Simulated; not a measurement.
One change: `BC(C)Cl` becomes `C=CC(C)Cl`.

PBE0-D4/def2-TZVP geometries, multiplicity 1. Each molecule was computed in one conformer, which needn't be the lowest.

| property | `BC(C)Cl` |
| --- | --- |
| size of the dipole moment (B3LYP/def2-TZVPP) / D | 1.98 |
| HOMO–LUMO gap (B3LYP/def2-TZVPP) / eV | 7.86 |
| HOMO energy (PBE/def2-TZVPP) / eV | -7.36 |
| LUMO energy (PBE/def2-TZVPP) / eV | -1.43 |
| HOMO energy (PBE0/def2-TZVPP) / eV | -8.71 |
| LUMO energy (ωB97M-V/def2-TZVPP) / eV | 1.50 |

Problem. Give the same properties after the change, and the shifts. (Best estimate.)

Solution. Computed: 
```
                                        property  `C=CC(C)Cl`  shift
size of the dipole moment (B3LYP/def2-TZVPP) / D         2.01   0.03
           HOMO–LUMO gap (B3LYP/def2-TZVPP) / eV         6.99  -0.87
               HOMO energy (PBE/def2-TZVPP) / eV        -6.63   0.73
               LUMO energy (PBE/def2-TZVPP) / eV        -1.38   0.05
              HOMO energy (PBE0/def2-TZVPP) / eV        -7.81   0.90
           LUMO energy (ωB97M-V/def2-TZVPP) / eV         1.78   0.28
```

The zero-point energy changes by 58.3 kJ/mol with +6 modes. Dipoles are sizes alone; their direction can turn.

B3LYP here is the variant with VWN-RPA as its local correlation; programs differ in this.

Positive LUMOs are unbound, so they and the gaps depend on the basis.

Wall times of runs on species here (10 to 12 atoms): PBE0-D4/def2-TZVPP single point (2 runs), 3.2 to 6 s each; B97M-V/def2-TZVPP single point (2 runs), 10 to 21 s each; PBE0-D4/def2-TZVP relaxation (2 runs), 30 to 56 s each; PBE0-D4/def2-TZVP vibrational analysis (2 runs), 2.8 to 4.3 min each. They ran on 2 to 4 threads of Arm Neoverse N1 or Arm Neoverse V1. The hosts were shared, and the program was a development build.
